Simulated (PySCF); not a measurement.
B(F)(OH)2(NH3) (BFH5NO2), SMILES N.FB(O)O (of its parts, which are bonded in the computed structure), neutral, multiplicity 1.

Geometry optimised at B3LYP-D3(BJ)/def2-SVP. The structure was generated by enumeration; whether it is a known compound was not checked. One conformer was computed; it need not be the lowest.

Two levels are set side by side: PBE/def2-TZVP (PySCF) and B3LYP/def2-TZVP (PySCF). Same geometry, gas phase. Differences are taken from unrounded values.

```
quantity                       PBE
---------------------------  -----
orbital gap (eV)              5.68
highest occupied level (eV)  -6.31
lowest empty level (eV)      -0.63
dipole moment (D)             3.89
mean polarisability (bohr³)   35.5
```

### Question
These are the PBE values. What does B3LYP give? (The exact figures need the calculation; the answer reports its results.)

### Answer

```csv
quantity,B3LYP,PBE minus B3LYP
orbital gap (eV),7.62,-1.94
highest occupied level (eV),-7.80,1.50
lowest empty level (eV),-0.18,-0.45
dipole moment (D),3.94,-0.04
mean polarisability (bohr³),33.7,1.8
```

Without exact exchange PBE keeps part of each electron's self-repulsion, which lifts occupied levels and narrows the gap. PBE's more diffuse valence density responds more strongly to a field. Differences between two approximate levels are no errors against the true value.

Rough cost on one machine, each run with all the roots and properties that it gave: B3LYP against PBE within a factor of 2.
